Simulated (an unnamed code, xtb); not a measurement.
## A geometry optimisation of CH5ClSi2+ with r2SCAN-D4/def2-SVP

The starting geometry of this gas-phase doublet has its atoms placed at random.

| atom | x (Å) | y (Å) | z (Å) |
| --- | --- | --- | --- |
| C | 0.6583 | 0.0025 | 2.3604 |
| Cl | -0.4939 | 0.3861 | 0.2736 |
| Si | -0.8516 | -1.3440 | -0.3020 |
| Si | 1.3133 | -1.9439 | 0.1504 |
| H | 0.4604 | -0.7352 | -0.9731 |
| H | 0.8767 | 0.5332 | 0.5352 |
| H | -2.0629 | -0.2966 | 0.0751 |
| H | 1.0856 | -1.5906 | -1.5811 |
| H | 1.7777 | -0.9387 | -0.4436 |

Problem. One run relaxed it with r2SCAN-D4/def2-SVP. What is a likely outcome?

Solution. It ends as a structure with Cl2 bridging C1 and Si3, given below by its coordinates. Distances that change by over a tenth: Cl2–Si3 (1.86 → 2.38 Å), Cl2–H7 (1.72 → 3.10 Å), Si4–H9 (1.26 → 1.49 Å). Contacts that open: Cl2–H6 (1.40 → 2.50 Å), Si3–H5 (1.59 → 3.08 Å). Contacts that close: C1–Cl2 (2.41 → 1.78 Å), C1–Si3 (3.34 → 1.81 Å), C1–H6 (1.91 → 1.09 Å), Si4–H5 (1.86 → 1.49 Å), Si4–H8 (1.78 → 1.49 Å).

The energy falls by 16.64 eV over 42 steps:

```json
{"step": "1", "E − E(last) (eV)": "16.642"}
{"step": "6", "E − E(last) (eV)": "8.634"}
{"step": "10", "E − E(last) (eV)": "6.201"}
{"step": "15", "E − E(last) (eV)": "0.473"}
{"step": "19", "E − E(last) (eV)": "0.034"}
{"step": "24", "E − E(last) (eV)": "0.017"}
{"step": "28", "E − E(last) (eV)": "0.013"}
{"step": "33", "E − E(last) (eV)": "0.003"}
{"step": "37", "E − E(last) (eV)": "0.001"}
{"step": "42", "E − E(last) (eV)": "0.000"}
```

Final geometry (Å):

| atom | x (Å) | y (Å) | z (Å) |
| --- | --- | --- | --- |
| C | -0.1396 | 0.7640 | 1.3250 |
| Cl | -1.2630 | 1.1841 | 0.0039 |
| Si | -0.2784 | -0.8946 | 0.6073 |
| Si | 1.2247 | -1.6258 | -1.0633 |
| H | 1.8293 | -0.3734 | -1.5842 |
| H | 0.2283 | 1.5605 | 1.9760 |
| H | -1.4031 | -1.6805 | 1.1803 |
| H | 0.3899 | -2.3724 | -2.0396 |
| H | 2.1755 | -2.4891 | -0.3105 |

From the same start GFN2-xTB ends elsewhere, differing in C1–Si3 (2.89 against 1.81 Å here), C1–Si4 (1.88 against 3.64 Å here), Si3–H5 (1.46 against 3.08 Å here), Si4–H5 (3.46 against 1.49 Å here).

From so rough a start the end depends on the optimiser's path, so another program may land elsewhere. No frequencies were run, so the end isn't proven a minimum. Open shells are spin-unrestricted. Run with the unnamed code, 3.9 min on 2 threads of Intel(R) Xeon(R) 6975P-C (Granite Rapids) (shared host).
